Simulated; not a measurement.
Reaction (redistribution): `NC[SiH2]S[SiH3]` + `C=C[SiH](F)F` → `C=C[SiH2]CN` + `F[SiH](F)S[SiH3]`

Isolated molecules relaxed with PBE0-D4/def2-TZVP; ΔE leaves out vibrations. CCSD(T)/CBS is the MP2 limit (def2-TZVPP, def2-QZVPP) plus CCSD(T) − MP2 in def2-TZVPP, frozen cores. DFT in def2-TZVPP. B3LYP here is the variant with VWN-RPA as its local correlation; programs differ in this. Each species was taken in one conformer, which may not be the lowest.

```
             level  ΔE (kcal/mol)  difference from CCSD(T)/CBS
            PBE-D4            2.9                         -0.2
         r2SCAN-D4            2.7                         -0.4
           PBE0-D4            3.2                          0.1
          B3LYP-D4            3.0                         -0.1
           ωB97X-V            2.8                         -0.3
           ωB97M-V            2.9                         -0.2
            B2PLYP            2.7                         -0.4
               PBE            2.5                         -0.6
            r2SCAN            2.6                         -0.5
              PBE0            2.9                         -0.2
             B3LYP            2.4                         -0.7
     HF/def2-TZVPP            2.8                         -0.3
    MP2/def2-TZVPP            3.2                          0.1
SCS-MP2/def2-TZVPP            3.0                         -0.1
   CCSD/def2-TZVPP            3.0                         -0.1
CCSD(T)/def2-TZVPP            3.0                         -0.1
     HF/def2-QZVPP            2.7                         -0.4
    MP2/def2-QZVPP            3.2                          0.1
SCS-MP2/def2-QZVPP            3.0                         -0.1
      HF/CBS(def2)            2.7                         -0.4
     MP2/CBS(def2)            3.2                          0.1
    CCSD/CBS(def2)            3.0                         -0.1
       CCSD(T)/CBS            3.1                            0
```

Largest T1 diagnostic among the species: 0.012.

CCSD(T)/CBS has its own doubt, a few kJ/mol and more with outer-core shells, so smaller differences from it don't rank the levels.

Wall times of runs on species here (9 to 14 atoms): PBE-D4/def2-TZVPP single point (4 runs), 0.9 to 4.9 s each on 2 to 4 threads, plus one NVIDIA H100 GPU for one of the runs; r2SCAN-D4/def2-TZVPP single point (4 runs), 1.6 to 8 s each on 2 to 4 threads, plus one NVIDIA H100 GPU for one of the runs; MP2/def2-QZVPP single point (4 runs), 4.8 to 72 s each on 2 to 4 threads, plus one NVIDIA H100 GPU for one of the runs; PBE0-D4/def2-TZVP vibrational analysis (2 runs), 3.5 to 6.5 min each on 2 to 4 threads. They ran on AMD EPYC 7R13 or AMD EPYC 9R45 (where recorded). Some hosts and some GPUs were shared, and the program was a development build.
